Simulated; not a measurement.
Nudged elastic band run: BClH$_{6}$OSi

Input file:

```yaml
crystal:
  periodic: [false, false, false]
  atoms:
    - { symbol: B, position_ang: [-0.092352, -0.148017, 0.209651] }
    - { symbol: Cl, position_ang: [-0.53667, 0.207355, 1.964922] }
    - { symbol: H, position_ang: [0.84589, 0.499101, -0.188197] }
    - { symbol: H, position_ang: [-1.059972, -0.224296, -0.522627] }
    - { symbol: O, position_ang: [0.416429, -1.694176, 0.265826] }
    - { symbol: Si, position_ang: [-0.763176, -2.8789, -0.190452] }
    - { symbol: H, position_ang: [-0.154419, -4.169907, 0.21488] }
    - { symbol: H, position_ang: [-2.022915, -2.620043, 0.536836] }
    - { symbol: H, position_ang: [-0.898064, -2.768534, -1.654638] }
    - { symbol: H, position_ang: [0.925649, -1.826083, 1.082198] }
basis:
  gaussian: { orbitals: def2-SVP }
hamiltonian:
  xc: cam_b3lyp
  dispersion: d4
neb:
  order_check: false
  images: 7
  f_tol: 0.03
  max_iterations: 60
  final_atoms:
    - { symbol: B, position_ang: [0.08135649, -0.19273484, -0.75999218] }
    - { symbol: Cl, position_ang: [0.25370195, -1.4852206, 3.21715728] }
    - { symbol: H, position_ang: [0.59512335, 0.80537902, -0.31596974] }
    - { symbol: H, position_ang: [-0.18703907, -0.31359081, -1.93515417] }
    - { symbol: O, position_ang: [-0.19216033, -1.19803696, 0.09926504] }
    - { symbol: Si, position_ang: [-0.88483886, -2.73417152, -0.10478903] }
    - { symbol: H, position_ang: [0.13282612, -3.73640486, 0.28597588] }
    - { symbol: H, position_ang: [-2.07259264, -2.80338936, 0.77607333] }
    - { symbol: H, position_ang: [-1.26735449, -2.89304005, -1.53141669] }
    - { symbol: H, position_ang: [0.20137749, -1.07229003, 1.98724928] }
  initial_path:
    images:
      - { positions_ang: [[-0.092352, -0.148017, 0.209651], [-0.53667, 0.207355, 1.964922], [0.84589, 0.499101, -0.188197], [-1.059972, -0.224296, -0.522627], [0.416429, -1.694176, 0.265826], [-0.763176, -2.8789, -0.190452], [-0.154419, -4.169907, 0.21488], [-2.022915, -2.620043, 0.536836], [-0.898064, -2.768534, -1.654638], [0.925649, -1.826083, 1.082198]] }
      - { positions_ang: [[-0.06151563, -0.11344421, 0.15135985], [-0.4086376, 0.16467818, 2.02001695], [0.90340937, 0.36448426, -0.28913219], [-1.04099842, -0.16948603, -0.55308315], [0.32758934, -1.67568704, 0.33700543], [-0.75044056, -2.8889432, -0.18844566], [-0.07243307, -4.14735404, 0.11683195], [-2.00058443, -2.77418758, 0.54056184], [-0.93595014, -2.71924192, -1.63091317], [0.69996116, -1.66431842, 1.21419716]] }
      - { positions_ang: [[-0.03067927, -0.07887142, 0.09306869], [-0.28060521, 0.12200136, 2.07511189], [0.96092874, 0.22986752, -0.39006738], [-1.02202485, -0.11467606, -0.5835393], [0.23874967, -1.65719807, 0.40818486], [-0.73770511, -2.89898641, -0.18643931], [0.00955286, -4.12480108, 0.01878391], [-1.97825387, -2.92833216, 0.54428767], [-0.97383628, -2.66994984, -1.60718835], [0.47427332, -1.50255384, 1.34619632]] }
      - { positions_ang: [[0.0001571, -0.04429863, 0.03477754], [-0.15257281, 0.07932455, 2.13020684], [1.01844811, 0.09525078, -0.49100257], [-1.00305127, -0.05986609, -0.61399545], [0.14991001, -1.63870911, 0.47936428], [-0.72496967, -2.90902961, -0.18443297], [0.09153879, -4.10224812, -0.07926414], [-1.9559233, -3.08247674, 0.54801351], [-1.01172242, -2.62065775, -1.58346352], [0.24858548, -1.34078926, 1.47819549]] }
      - { positions_ang: [[0.03099346, -0.00972585, -0.02351361], [-0.02454042, 0.03664773, 2.18530179], [1.07596748, -0.03936596, -0.59193777], [-0.9840777, -0.00505612, -0.6444516], [0.06107034, -1.62022015, 0.55054371], [-0.71223423, -2.91907282, -0.18242662], [0.17352472, -4.07969516, -0.17731219], [-1.93359274, -3.23662133, 0.55173934], [-1.04960857, -2.57136567, -1.5597387], [0.02289764, -1.17902469, 1.61019465]] }
      - { positions_ang: [[0.04358422, -0.05547809, -0.20763326], [0.04502017, -0.34381935, 2.44326566], [0.95575645, 0.17182028, -0.52294576], [-0.78481804, -0.08218979, -0.96712724], [-0.00223733, -1.51467435, 0.43772404], [-0.75538539, -2.87284749, -0.16301722], [0.16335007, -3.99387259, -0.06149017], [-1.96834271, -3.12831333, 0.60782284], [-1.10404505, -2.65178427, -1.5526582], [0.0675176, -1.15234102, 1.70445831]] }
      - { positions_ang: [[0.05617498, -0.10123034, -0.3917529], [0.11458076, -0.72428643, 2.70122954], [0.83554542, 0.38300653, -0.45395375], [-0.58555839, -0.15932346, -1.28980289], [-0.06554499, -1.40912856, 0.32490437], [-0.79853654, -2.82662217, -0.14360783], [0.15317542, -3.90805001, 0.05433185], [-2.00309269, -3.02000534, 0.66390634], [-1.15848153, -2.73220286, -1.54557769], [0.11213757, -1.12565736, 1.79872196]] }
      - { positions_ang: [[0.06876573, -0.14698259, -0.57587254], [0.18414136, -1.10475352, 2.95919341], [0.71533438, 0.59419277, -0.38496175], [-0.38629873, -0.23645713, -1.61247853], [-0.12885266, -1.30358276, 0.2120847], [-0.8416877, -2.78039685, -0.12419843], [0.14300077, -3.82222743, 0.17015386], [-2.03784266, -2.91169735, 0.71998984], [-1.21291801, -2.81262146, -1.53849719], [0.15675753, -1.09897369, 1.89298562]] }
      - { positions_ang: [[0.08135649, -0.19273484, -0.75999218], [0.25370195, -1.4852206, 3.21715728], [0.59512335, 0.80537902, -0.31596974], [-0.18703907, -0.31359081, -1.93515417], [-0.19216033, -1.19803696, 0.09926504], [-0.88483886, -2.73417152, -0.10478903], [0.13282612, -3.73640486, 0.28597588], [-2.07259264, -2.80338936, 0.77607333], [-1.26735449, -2.89304005, -1.53141669], [0.20137749, -1.07229003, 1.98724928]] }
```

Command:

```bash
$ dft run input.yaml --threads 4 --pin off --max-ram 5120MiB --backend cpu --events-out ev --progress --plain --runs-dir out
```

Output, in part (warnings, iteration lines, the closing report on the highest movable image, with atoms numbered from 0):

```
NEB end point (image 0): max|allowed force component| = 1.633e-2 eV/Å (the criterion of neb.relax_end_points is 1.000e-2)
NEB end point (image 8): max|allowed force component| = 1.906e-2 eV/Å (the criterion of neb.relax_end_points is 1.000e-2)
NEB iter   1: max|band force component| = 2.285e1 eV/Å  barrier→ = 5.8684 eV  barrier← = 5.9684 eV  Δτ_max = 0.1984 Å  (225 SCF iters)
NEB iter   2: max|band force component| = 6.221e0 eV/Å  barrier→ = 1.3964 eV  barrier← = 1.4964 eV  Δτ_max = 0.1961 Å  (211 SCF iters)
NEB iter   3: max|band force component| = 3.228e0 eV/Å  barrier→ = 1.0530 eV  barrier← = 1.1529 eV  Δτ_max = 0.1930 Å  (220 SCF iters)
NEB iter   4: max|band force component| = 3.039e0 eV/Å  barrier→ = 0.9151 eV  barrier← = 1.0150 eV  Δτ_max = 0.1042 Å  (212 SCF iters)
NEB iter   5: max|band force component| = 1.362e0 eV/Å  barrier→ = 0.8191 eV  barrier← = 0.9190 eV  Δτ_max = 0.1160 Å  (208 SCF iters)
NEB iter   6: max|band force component| = 8.026e-1 eV/Å  barrier→ = 0.7674 eV  barrier← = 0.8674 eV  Δτ_max = 0.2000 Å  (208 SCF iters)
NEB iter   7: max|band force component| = 9.412e-1 eV/Å  barrier→ = 0.7993 eV  barrier← = 0.8992 eV  Δτ_max = 0.1003 Å  (204 SCF iters)
NEB iter   8: max|band force component| = 1.169e0 eV/Å  barrier→ = 0.8360 eV  barrier← = 0.9359 eV  Δτ_max = 0.0500 Å  (207 SCF iters)
NEB iter   9: max|band force component| = 5.013e-1 eV/Å  barrier→ = 0.8553 eV  barrier← = 0.9552 eV  CI = image 3  Δτ_max = 0.0999 Å  (209 SCF iters)
NEB iter  10: max|band force component| = 1.499e0 eV/Å  barrier→ = 0.8390 eV  barrier← = 0.9389 eV  CI = image 3  Δτ_max = 0.0505 Å  (207 SCF iters)
NEB iter  11: max|band force component| = 3.676e-1 eV/Å  barrier→ = 0.8184 eV  barrier← = 0.9184 eV  CI = image 3  Δτ_max = 0.0997 Å  (210 SCF iters)
NEB iter  12: max|band force component| = 3.446e-1 eV/Å  barrier→ = 0.7846 eV  barrier← = 0.8845 eV  CI = image 3  Δτ_max = 0.0995 Å  (208 SCF iters)
NEB iter  13: max|band force component| = 2.171e-1 eV/Å  barrier→ = 0.7645 eV  barrier← = 0.8644 eV  CI = image 3  Δτ_max = 0.0821 Å  (209 SCF iters)
NEB iter  14: max|band force component| = 7.055e-2 eV/Å  barrier→ = 0.7594 eV  barrier← = 0.8594 eV  CI = image 3  Δτ_max = 0.0531 Å  (209 SCF iters)
NEB iter  15: max|band force component| = 1.100e-1 eV/Å  barrier→ = 0.7572 eV  barrier← = 0.8572 eV  CI = image 3  Δτ_max = 0.0268 Å  (203 SCF iters)
NEB iter  16: max|band force component| = 5.352e-2 eV/Å  barrier→ = 0.7560 eV  barrier← = 0.8559 eV  CI = image 3  Δτ_max = 0.0537 Å  (191 SCF iters)
NEB iter  17: max|band force component| = 7.897e-2 eV/Å  barrier→ = 0.7535 eV  barrier← = 0.8535 eV  CI = image 3  Δτ_max = 0.0268 Å  (200 SCF iters)
NEB iter  18: max|band force component| = 5.498e-1 eV/Å  barrier→ = 0.7523 eV  barrier← = 0.8523 eV  CI = image 3  Δτ_max = 0.0134 Å  (198 SCF iters)
NEB iter  19: max|band force component| = 1.650e-1 eV/Å  barrier→ = 0.7517 eV  barrier← = 0.8516 eV  CI = image 3  Δτ_max = 0.0268 Å  (190 SCF iters)
NEB iter  20: max|band force component| = 3.403e-2 eV/Å  barrier→ = 0.7505 eV  barrier← = 0.8504 eV  CI = image 3  Δτ_max = 0.0536 Å  (203 SCF iters)
NEB iter  21: max|band force component| = 7.254e-2 eV/Å  barrier→ = 0.7483 eV  barrier← = 0.8482 eV  CI = image 3  Δτ_max = 0.0268 Å  (203 SCF iters)
NEB iter  22: max|band force component| = 1.744e-1 eV/Å  barrier→ = 0.7473 eV  barrier← = 0.8472 eV  CI = image 3  Δτ_max = 0.0134 Å  (196 SCF iters)
NEB iter  23: max|band force component| = 3.138e-2 eV/Å  barrier→ = 0.7469 eV  barrier← = 0.8468 eV  CI = image 3  Δτ_max = 0.0268 Å  (174 SCF iters)
NEB iter  24: max|band force component| = 2.567e-2 eV/Å  barrier→ = 0.7460 eV  barrier← = 0.8460 eV  CI = image 3  Δτ_max = 0.0268 Å  (198 SCF iters)
NEB iter  25: max|band force component| = 3.255e-2 eV/Å  barrier→ = 0.7453 eV  barrier← = 0.8453 eV  CI = image 3  Δτ_max = 0.0536 Å  (30 SCF iters)
NEB iter  26: max|band force component| = 1.042e0 eV/Å  barrier→ = 0.7444 eV  barrier← = 0.8443 eV  CI = image 3  Δτ_max = 0.0268 Å  (201 SCF iters)
NEB iter  27: max|band force component| = 2.797e-1 eV/Å  barrier→ = 0.7441 eV  barrier← = 0.8441 eV  CI = image 3  Δτ_max = 0.0536 Å  (202 SCF iters)
NEB iter  28: max|band force component| = 9.901e-2 eV/Å  barrier→ = 0.7440 eV  barrier← = 0.8440 eV  CI = image 3  Δτ_max = 0.1072 Å  (196 SCF iters)
NEB iter  29: max|band force component| = 2.777e-1 eV/Å  barrier→ = 0.7440 eV  barrier← = 0.8439 eV  CI = image 3  Δτ_max = 0.0537 Å  (184 SCF iters)
NEB iter  30: max|band force component| = 7.429e-2 eV/Å  barrier→ = 0.7439 eV  barrier← = 0.8439 eV  CI = image 3  Δτ_max = 0.1073 Å  (185 SCF iters)
NEB iter  31: max|band force component| = 1.138e-1 eV/Å  barrier→ = 0.7439 eV  barrier← = 0.8438 eV  CI = image 3  Δτ_max = 0.0537 Å  (181 SCF iters)
NEB iter  32: max|band force component| = 4.261e-2 eV/Å  barrier→ = 0.7439 eV  barrier← = 0.8438 eV  CI = image 3  Δτ_max = 0.1076 Å  (174 SCF iters)
NEB iter  33: max|band force component| = 5.487e-2 eV/Å  barrier→ = 0.7439 eV  barrier← = 0.8438 eV  CI = image 3  Δτ_max = 0.0479 Å  (176 SCF iters)
NEB iter  34: max|band force component| = 4.808e-2 eV/Å  barrier→ = 0.7439 eV  barrier← = 0.8438 eV  CI = image 3  Δτ_max = 0.0537 Å  (175 SCF iters)
NEB iter  35: max|band force component| = 2.903e-1 eV/Å  barrier→ = 0.7439 eV  barrier← = 0.8438 eV  CI = image 3  Δτ_max = 0.0269 Å  (179 SCF iters)
NEB iter  36: max|band force component| = 9.892e-2 eV/Å  barrier→ = 0.7438 eV  barrier← = 0.8438 eV  CI = image 3  Δτ_max = 0.0537 Å  (175 SCF iters)
NEB iter  37: max|band force component| = 4.961e-2 eV/Å  barrier→ = 0.7438 eV  barrier← = 0.8438 eV  CI = image 3  Δτ_max = 0.0445 Å  (173 SCF iters)
NEB iter  38: max|band force component| = 5.835e-2 eV/Å  barrier→ = 0.7438 eV  barrier← = 0.8438 eV  CI = image 3  Δτ_max = 0.0222 Å  (179 SCF iters)
NEB iter  39: max|band force component| = 2.648e-2 eV/Å  barrier→ = 0.7438 eV  barrier← = 0.8438 eV  CI = image 3  Δτ_max = 0.0000 Å  (360 SCF iters)
Total energy: -23213.11634419 eV, -853.0662912337 hartree
Atom 0 at    -0.080674    -0.221589     0.020775 Å, force     0.000002    -0.000423    -0.000287 eV/Å
Atom 1 at     0.197764     0.059583     2.168426 Å, force     0.000140    -0.000345    -0.000637 eV/Å
Atom 2 at     0.822553     0.404406    -0.461172 Å, force     0.000026     0.000114    -0.000010 eV/Å
Atom 3 at    -1.233746     0.046203    -0.204580 Å, force    -0.000129     0.000238     0.000435 eV/Å
Atom 4 at     0.203030    -1.660727     0.256279 Å, force    -0.000794    -0.000181    -0.000563 eV/Å
Atom 5 at    -0.721017    -2.978299    -0.277742 Å, force     0.001781    -0.000930     0.000591 eV/Å
Atom 6 at    -0.065965    -4.188335     0.270398 Å, force    -0.000021    -0.000238     0.000348 eV/Å
Atom 7 at    -2.110820    -2.853121     0.229962 Å, force    -0.000126     0.000443    -0.001084 eV/Å
Atom 8 at    -0.704849    -2.981735    -1.759879 Å, force    -0.000983     0.000636     0.000035 eV/Å
Atom 9 at     0.354124    -1.249886     1.475932 Å, force     0.000103     0.000686     0.001172 eV/Å
Dipole moment:    -0.128301    -0.532443    -0.129169 e Å
```

The run converged. The band force fell under the threshold earlier too, but the program's further tests of the path sent the band on. A vibrational analysis at the climbing image gives one clearly imaginary mode, 1085i cm⁻¹: a first-order saddle point. The orbitals stay closed-shell, which can raise the energy where a bond breaks towards radicals; this wasn't checked here.

Final band (atoms are numbered from 1 in the order of the input):

| image | path coordinate (Å) | energy (eV) | B1–Cl2 (Å) | O5–H10 (Å) | Cl2–H10 (Å) |
| --- | --- | --- | --- | --- | --- |
| 0 | 0.00 | 0.00 | 1.85 | 0.97 | 2.66 |
| 1 | 0.62 | 0.01 | 1.85 | 0.97 | 2.49 |
| 2 | 1.24 | 0.07 | 1.88 | 0.98 | 2.14 |
| 3 | 1.85 | 0.74 | 2.18 | 1.30 | 1.49 |
| 4 | 2.73 | 0.07 | 2.94 | 2.03 | 1.29 |
| 5 | 3.61 | -0.03 | 3.39 | 2.17 | 1.29 |
| 6 | 4.48 | -0.06 | 3.78 | 1.96 | 1.30 |
| 7 | 5.36 | -0.09 | 4.05 | 1.91 | 1.30 |
| 8 | 6.23 | -0.10 | 4.19 | 1.93 | 1.30 |

The run took 6 min on 4 threads of Arm Neoverse V1, with other jobs on the host, peak memory 0.24 GiB.
